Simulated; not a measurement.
Starting geometry of a relaxation: F2H2O2Si (intended: SMILES O[Si](O)(F)F), torsions set: H6-O1-Si2-F4 = 0 deg, F4-Si2-O3-H7 = 180 deg.

```xyz
7

O     -0.3488     1.3798    -0.4048
Si     0.2956    -0.1293     0.0993
O     -0.9438    -1.3169     0.0884
F      0.9186     0.0198     1.6593
F      1.5280    -0.5949    -0.9534
H     -0.1944     1.9868     0.3623
H     -1.2552    -1.3453    -0.8512
```
Charge 0, spin multiplicity 1.

**Question.** Where does a relaxation with PBE-D3(BJ)/def2-TZVP, restricted take it?

**Answer.** After 19 energy evaluations the energy has fallen by 13.3 kcal/mol and the intended bonds are there. The end point (C1): minimum. The set torsions now read 76, 163°.

Final geometry:
Distances (Å): O1–Si2 1.634, O1–H6 0.969, Si2–O3 1.627, Si2–F4 1.593, Si2–F5 1.602, O3–H7 0.969; angles (°): Si2–O1–H6 117.6, O1–Si2–O3 109.9, O1–Si2–F4 112.6, O1–Si2–F5 109.5, O3–Si2–F4 106.6, O3–Si2–F5 112.5, F4–Si2–F5 105.7, Si2–O3–H7 117.0.

Bonds are judged by distance (1.2 times the sum of covalent radii, 1.32 for bridging hydrogen, 1.5 where pieces are held stiffly; atoms across a flat four-ring of two O, N, S or halogen bridges, and doubly bridged s-block atoms, are not joined).
